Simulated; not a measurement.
`[CH2][Ga]([CH3])[Cl]` radical at its PBE0-D4/def2-TZVP geometry, where that method's forces vanish. Total charge 0; spin multiplicity 2.

```xyz
9

C     0.6478    1.2883    1.3514
Ga    0.3336    0.2983   -0.2696
C    -0.8201   -1.2321   -0.6351
Cl    1.4677    1.0405   -1.9598
H     0.1652    1.0585    2.2975
H     1.3318    2.1310    1.3868
H    -0.2329   -2.0358   -1.0836
H    -1.3044   -1.6037    0.2684
H    -1.5887   -0.9450   -1.3561
```

Q: What forces (eV/Å) does ωB97M-V/def2-TZVPP give on these atoms? (An estimate is asked.)

A: the program gave:
```
C1   0.006  0.035  0.073
Ga2 -0.018 -0.008  0.034
C3  -0.015 -0.016  0.001
Cl4  0.009  0.006 -0.013
H5   0.061  0.034 -0.105
H6  -0.077 -0.093  0.000
H7  -0.052  0.055  0.035
H8   0.030  0.017 -0.080
H9   0.055 -0.030  0.055
```

Wall times of runs on this molecule (9 atoms): PBE0-D4/def2-TZVPP single point, 2.5 s; PBE0-D4/def2-TZVP vibrational analysis, 76 s. They ran on 4 threads of Intel Xeon 6975P-C. The hosts were shared with other jobs. The program was a development build.
